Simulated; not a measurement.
Np82+, configuration [Ne] 3s1. Calculated with a radial shooting solver on a logarithmic mesh with Libxc functionals: Dirac Kohn-Sham, relativistic LDA (MacDonald-Vosko exchange, VWN5 correlation), spin-unpolarised, spherical densities, finite nucleus; Fermi nuclear charge, rms radius 5.7436 fm.

Radial electron density D(r) = 4 pi r^2 rho(r):

```
   r/bohr * D(r) (the largest magnitude, 147, reaches the edge; | marks zero)
 0.001133 |         *
 0.001406 |            *
 0.001731 |                *
 0.002148 |                     *
 0.002645 |                          *
 0.003283 |                                *
 0.004042 |                                      *
 0.005016 |                                            *
 0.006225 |                                                *
 0.007665 |                                                   *
 0.009513 |                                                  *
  0.01171 |                                                *
  0.01454 |                                            *
   0.0179 |                                         *
  0.02221 |                                         *
  0.02757 |                                             *
  0.03394 |                                                   *
  0.04212 |                                                      *
  0.05186 |                                                *
  0.06437 |                                   *
  0.07925 |                    *
  0.09836 |         *
   0.1221 |     *
   0.1503 |  *
   0.1865 | *
   0.2297 *
    0.285 *
   0.3509 *
   0.4356 *
```

D(r) has 2 maxima, at r = 0.00844, 0.0408 bohr, and minima at 0.0197 bohr, inside which lie 2.17 electrons.

Timing: the run behind this took 0.03 s (wall time) on one thread (processor not recorded).
